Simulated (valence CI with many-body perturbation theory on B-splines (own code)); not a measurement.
E1 line list for Rn⁸⁰⁺

Computed by relativistic CI+MBPT: four valence electrons over a frozen Dirac-Fock core [He], radial functions for each j: 11 s, 11 p, 10 d, 8 f, 5 g, 2 h, with the one-electron correlation potential Σ1, the two-electron term Σ2, the three-electron term Σ3, Breit, model QED; selected CI, second order for the rest, scaled by the run's own slope (own B-spline code, finite nucleus).

The last digits are not significant, and no measured levels were compared; by estimate large intervals hold to a few tenths of a per cent, small ones and those within an open d or f shell to about a per cent. Among the levels kept, up to 1100 cm⁻¹ of a level comes from second order outside the variational space, and about a tenth of that is noise between levels of different J, which matters for small intervals.

Lines 151 to 200 of 590 in falling wavelength, among levels below 21711 eV, chosen from the strongest by gf and those to the six lowest levels. Wavelengths and rates use the calculated energies. Electric multipoles are in the length gauge, E1 and E2 with the static RPA response of the core. Weak lines are less certain than strong ones. Lines between different terms over intervals too small for the method are left out, as are lines whose strength nearly cancels. The highest levels of a list are the least certain.

Levels are named by their leading jj configuration (3d3/2^4 stands for four electrons in 3d with j = 3/2), which in mixed levels can hold well under half, so a name can repeat and another be missing. Letters in brackets count levels of one name in rising energy.

```
λ vac (nm)                           Upper                           Lower   A (s⁻¹)  S (a.u.) with core polarisation  S without
     1.230          (2s^2 2p3/2 3p3/2) J=2             (2s^2 2p3/2 3s) J=2  3.70e+12                         1.70e-02   1.70e-02
     1.222          (2s^2 2p3/2 3d5/2) J=3         (2s 2p1/2 2p3/2 3s) J=3  1.39e+12                         8.75e-03   8.76e-03
     1.213       (2p1/2^2 2p3/2 3p3/2) J=0          (2p1/2^2 2p3/2 3s) J=1  7.68e+12                         6.76e-03   6.76e-03
     1.204  (2s 2p1/2 2p3/2 3p3/2) J=2 [b]     (2s 2p1/2 2p3/2 3s) J=2 [a]  7.99e+11                         3.44e-03   3.44e-03
     1.202          (2s^2 2p3/2 3p3/2) J=0             (2s^2 2p3/2 3s) J=1  8.22e+12                         7.05e-03   7.06e-03
     1.187  (2s 2p1/2 2p3/2 3p3/2) J=3 [c]     (2s 2p1/2 2p3/2 3s) J=2 [b]  8.88e+11                         5.13e-03   5.13e-03
     1.152  (2s 2p1/2 2p3/2 3p3/2) J=1 [d]     (2s 2p1/2 2p3/2 3s) J=2 [b]  1.37e+12                         3.11e-03   3.11e-03
    0.5109              (2s^2 2p3/2^2) J=2          (2s 2p1/2^2 2p3/2) J=1  1.43e+11                         4.70e-05   4.70e-05
    0.4949              (2s^2 2p3/2^2) J=0          (2s 2p1/2^2 2p3/2) J=1  3.25e+11                         1.94e-05   1.94e-05
    0.4891              (2s^2 2p3/2^2) J=2          (2s 2p1/2^2 2p3/2) J=2  1.59e+11                         4.60e-05   4.61e-05
    0.3862      (2s 2p1/2 2p3/2^2) J=2 [a]          (2s^2 2p1/2 2p3/2) J=2  1.69e+11                         2.41e-05   2.41e-05
    0.3854             (2s 2p3/2^2 3s) J=3             (2s^2 2p3/2 3s) J=2  1.34e+13                         2.65e-03   2.65e-03
    0.3845          (2s 2p3/2^2 3p1/2) J=3          (2s^2 2p3/2 3p1/2) J=2  1.29e+13                         2.53e-03   2.53e-03
    0.3844      (2s 2p3/2^2 3p1/2) J=2 [a]          (2s^2 2p3/2 3p1/2) J=1  1.16e+13                         1.62e-03   1.62e-03
    0.3841      (2s 2p1/2 2p3/2^2) J=2 [a]          (2s^2 2p1/2 2p3/2) J=1  1.37e+13                         1.91e-03   1.91e-03
    0.3824         (2s 2p3/2^2 3s) J=2 [a]             (2s^2 2p3/2 3s) J=1  8.07e+12                         1.11e-03   1.11e-03
    0.3815      (2p1/2 2p3/2^2 3s) J=2 [a]     (2s 2p1/2 2p3/2 3s) J=1 [c]  2.83e+13                         3.88e-03   3.89e-03
    0.3811         (2s 2p3/2^2 3s) J=2 [a]             (2s^2 2p3/2 3s) J=2  6.97e+12                         9.52e-04   9.53e-04
    0.3809       (2p1/2 2p3/2^2 3p1/2) J=1  (2s 2p1/2 2p3/2 3p1/2) J=1 [b]  1.47e+13                         1.20e-03   1.21e-03
    0.3808       (2p1/2 2p3/2^2 3p1/2) J=1      (2s 2p1/2 2p3/2 3p1/2) J=0  2.27e+13                         1.85e-03   1.86e-03
    0.3807          (2s 2p1/2 2p3/2^2) J=3          (2s^2 2p1/2 2p3/2) J=2  1.32e+13                         2.52e-03   2.52e-03
    0.3802       (2p1/2 2p3/2^2 3p1/2) J=2  (2s 2p1/2 2p3/2 3p1/2) J=2 [c]  7.27e+12                         9.86e-04   9.87e-04
    0.3800       (2p1/2 2p3/2^2 3p1/2) J=2  (2s 2p1/2 2p3/2 3p1/2) J=1 [b]  3.09e+13                         4.19e-03   4.20e-03
    0.3797      (2p1/2 2p3/2^2 3s) J=1 [a]     (2s 2p1/2 2p3/2 3s) J=1 [c]  1.05e+13                         8.55e-04   8.56e-04
    0.3791          (2p1/2 2p3/2^2 3s) J=3     (2s 2p1/2 2p3/2 3s) J=2 [c]  3.48e+13                         6.55e-03   6.55e-03
    0.3785      (2p1/2 2p3/2^2 3s) J=1 [a]         (2s 2p1/2 2p3/2 3s) J=0  2.18e+13                         1.75e-03   1.75e-03
    0.3785       (2p1/2 2p3/2^2 3p1/2) J=3  (2s 2p1/2 2p3/2 3p1/2) J=2 [c]  3.94e+13                         7.38e-03   7.39e-03
    0.3776      (2p1/2 2p3/2^2 3s) J=2 [b]     (2s 2p1/2 2p3/2 3s) J=2 [c]  1.37e+13                         1.83e-03   1.83e-03
    0.3763      (2p1/2 2p3/2^2 3s) J=2 [b]     (2s 2p1/2 2p3/2 3s) J=1 [b]  3.08e+13                         4.05e-03   4.06e-03
    0.3755             (2p1/2 2p3/2^3) J=1      (2s 2p1/2 2p3/2^2) J=1 [b]  1.45e+13                         1.14e-03   1.14e-03
    0.3755                (2s 2p3/2^3) J=2              (2s^2 2p3/2^2) J=2  4.27e+13                         5.58e-03   5.59e-03
    0.3748           (2p1/2^2 2p3/2^2) J=2          (2s 2p1/2^2 2p3/2) J=1  4.04e+13                         5.26e-03   5.26e-03
    0.3748             (2p1/2 2p3/2^3) J=1      (2s 2p1/2 2p3/2^2) J=2 [b]  1.18e+13                         9.23e-04   9.24e-04
    0.3740             (2p1/2 2p3/2^3) J=1      (2s 2p1/2 2p3/2^2) J=1 [a]  6.29e+13                         4.88e-03   4.88e-03
    0.3735             (2p1/2 2p3/2^3) J=2      (2s 2p1/2 2p3/2^2) J=1 [b]  1.61e+13                         2.06e-03   2.07e-03
    0.3728          (2p1/2^2 2p3/2 3s) J=1             (2s 2p1/2^2 3s) J=0  2.94e+13                         2.26e-03   2.26e-03
    0.3728             (2p1/2 2p3/2^3) J=2      (2s 2p1/2 2p3/2^2) J=2 [b]  7.82e+13                         1.00e-02   1.00e-02
    0.3727  (2s 2p1/2 2p3/2 3p3/2) J=2 [c]          (2s^2 2p1/2 3p3/2) J=1  5.21e+13                         6.66e-03   6.66e-03
    0.3726  (2s 2p1/2 2p3/2 3d5/2) J=3 [c]          (2s^2 2p1/2 3d5/2) J=2  4.92e+13                         8.79e-03   8.80e-03
    0.3726  (2s 2p1/2 2p3/2 3d5/2) J=4 [c]          (2s^2 2p1/2 3d5/2) J=3  4.85e+13                         1.11e-02   1.12e-02
    0.3724       (2p1/2^2 2p3/2 3p3/2) J=1          (2s 2p1/2^2 3p3/2) J=1  3.54e+13                         2.71e-03   2.71e-03
    0.3723                (2s 2p3/2^3) J=1              (2s^2 2p3/2^2) J=0  2.77e+13                         2.12e-03   2.12e-03
    0.3723  (2s 2p1/2 2p3/2 3p3/2) J=3 [c]          (2s^2 2p1/2 3p3/2) J=2  5.18e+13                         9.23e-03   9.24e-03
    0.3722                   (2p3/2^4) J=0                (2s 2p3/2^3) J=1  1.73e+14                         4.41e-03   4.42e-03
    0.3722       (2p1/2^2 2p3/2 3d5/2) J=2          (2s 2p1/2^2 3d5/2) J=2  3.14e+13                         4.00e-03   4.00e-03
    0.3721             (2p1/2 2p3/2^3) J=2      (2s 2p1/2 2p3/2^2) J=1 [a]  1.19e+13                         1.51e-03   1.51e-03
    0.3718       (2p1/2^2 2p3/2 3p3/2) J=3          (2s 2p1/2^2 3p3/2) J=2  4.13e+13                         7.34e-03   7.35e-03
    0.3717       (2p1/2^2 2p3/2 3d5/2) J=4          (2s 2p1/2^2 3d5/2) J=3  3.65e+13                         8.32e-03   8.33e-03
    0.3715  (2s 2p1/2 2p3/2 3d3/2) J=2 [c]          (2s^2 2p1/2 3d3/2) J=2  5.55e+13                         7.03e-03   7.04e-03
    0.3712  (2s 2p1/2 2p3/2 3d3/2) J=2 [d]          (2s^2 2p1/2 3d3/2) J=1  5.08e+13                         6.42e-03   6.42e-03
```

Timing: the run behind this took 1.8 min on one thread of Arm Neoverse V1. The host was shared with other jobs.
